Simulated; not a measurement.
`[CH3][AlH-]([CH3])[OH2+]`, charge 0, multiplicity 1.

**Question.** Give a relaxed structure at PBE0-D4/def2-TZVP. (Estimate.)

**Answer.** The calculation gave: 
Cartesian coordinates in Å:
```
C -0.548 1.841 0.233
Al -0.536 -0.077 -0.184
C 0.960 -0.813 -1.243
O -0.045 -0.951 1.603
H -0.845 2.431 -0.641
H -1.253 2.089 1.033
H 0.438 2.206 0.539
H -1.956 -0.836 -0.279
H 0.899 -0.475 -2.283
H 0.971 -1.908 -1.280
H 1.939 -0.481 -0.877
H -0.768 -1.531 1.867
H 0.744 -1.496 1.513
```
This is one stationary point; other conformers may exist.

Wall-clock time of a run on this molecule: PBE0-D4/def2-TZVP vibrational analysis, 2.2 min. It ran on one NVIDIA H100 GPU, with 2 threads of AMD EPYC 7R13. Shared host and GPU; development build.
